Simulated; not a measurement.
Zn, 30 electrons, occupied as [Ar] 3d10 4s2.

Calculated with a radial shooting solver on a logarithmic mesh with Libxc functionals: Dirac Kohn-Sham, HCTH/407, spin-unpolarised, spherical densities, point nucleus.

Energy parts (Ry):
part                       energy
total                 -3594.52463
kinetic                3660.64863
electron-nucleus      -8672.48783
Hartree                1563.09163
exchange-correlation   -145.77706

Orbitals (lengths in bohr, moments of r in powers of bohr):
1s1/2: occ. 2; eigenvalue (Ry) -699.5825; <r^2> 0.003409; small-component weight 1.17e-02
2s1/2: occ. 2; eigenvalue (Ry) -85.22513; <r^2> 0.06028; small-component weight 2.24e-03
2p1/2: occ. 2; eigenvalue (Ry) -75.14116; <r^2> 0.04710; small-component weight 2.23e-03
2p3/2: occ. 4; eigenvalue (Ry) -73.38529; <r^2> 0.04862; small-component weight 2.19e-03
3s1/2: occ. 2; eigenvalue (Ry) -9.54727; <r^2> 0.5352; small-component weight 4.99e-04
3p1/2: occ. 2; eigenvalue (Ry) -6.33789; <r^2> 0.5871; small-component weight 4.50e-04
3p3/2: occ. 4; eigenvalue (Ry) -6.11227; <r^2> 0.6052; small-component weight 4.39e-04
3d3/2: occ. 4; eigenvalue (Ry) -0.80546; <r^2> 1.085; small-component weight 2.99e-04
3d5/2: occ. 6; eigenvalue (Ry) -0.77881; <r^2> 1.108; small-component weight 2.96e-04
4s1/2: occ. 2; eigenvalue (Ry) -0.43930; <r^2> 8.528; small-component weight 3.72e-05
4p1/2: occ. 0; eigenvalue (Ry) -0.09513; <r^2> 22.42; small-component weight 1.33e-05
4p3/2: occ. 0; eigenvalue (Ry) -0.09110; <r^2> 23.13; small-component weight 1.28e-05

The highest occupied level is 4s1/2 at -5.977 eV. Summed over all electrons, <r^2> = 33.13 bohr^2, which gives a Langevin (diamagnetic) susceptibility term of -26.2 x 10^-6 cm^3/mol.

The run behind this took 0.11 s of wall time on one thread (processor not recorded).
